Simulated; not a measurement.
`C#CN(C)[SiH3]` → `C#CNC` + `[SiH2]` at 500 K and 1 bar (silylene loss).

Gas-phase electronic energies from the program, PBE0-D4/def2-TZVP geometries. CCSD(T)/CBS is the MP2 limit (def2-TZVPP, def2-QZVPP) plus CCSD(T) − MP2 in def2-TZVPP, frozen cores. This one scheme is used for every species.

```
        species  CCSD(T)/CBS energy (Eh)  H − E (kJ/mol)  S (J/(mol·K))
`C#CN(C)[SiH3]`               -462.07747           280.9          418.9
        `C#CNC`               -171.77864           227.1          338.5
       `[SiH2]`               -290.19011            48.0          226.5
```

H − E and S are ideal-gas, rigid-rotor, harmonic terms from PBE0-D4/def2-TZVP, for one conformer and one mirror image of each species. 1 Eh = 2625.50 kJ/mol, R = 8.31446 J/(mol·K).

Task: By hand: ΔE, ΔH, ΔS and ΔG.

Result: ΔE = (-171.77864) + (-290.19011) − (-462.07747) = 0.10872 Eh = 285.4 kJ/mol. Δ(H − E) = 227.1 + 48.0 − 280.9 = -5.8, so ΔH = 279.6 kJ/mol. ΔS = 338.5 + 226.5 − 418.9 = 146.1 J/(mol·K). ΔG = 279.6 − 500 × (146.1)/1000 = 206.6 kJ/mol.

Task: By hand: the equilibrium constant, and the temperature at which ΔG would vanish if ΔH and ΔS stayed fixed.

Result: log₁₀ K = −ΔG/(RT ln 10) = -21.6. ΔG = 0 at ΔH/ΔS = 1914 K.

The number of gas molecules changes by +1, which sets the sign of ΔS. A doubt of 5 kJ/mol in ΔE shifts log₁₀ K by 0.5 here. Other conformers and mirror images would add mixing entropy, several J/(mol·K) or more a flexible species. These are equilibria of isolated gas molecules and say nothing of rates. Largest T1 diagnostic: 0.014 (customary marks: 0.02 for closed shells, 0.045 for open ones).

Wall times of runs on species here (3 to 12 atoms): PBE0-D4/def2-TZVPP single point (3 runs), 0.25 to 3.6 s each; PBE0-D4/def2-TZVP relaxation (3 runs), 1.3 to 32 s each; MP2/def2-QZVPP single point (2 runs), 17 to 18 s each; PBE0-D4/def2-TZVP vibrational analysis (3 runs), 0.9 s to 2.2 min each. They ran on 2 to 4 threads of AMD EPYC 7R13 (where recorded). Some hosts were shared, so the times are rough. The program was a development build.
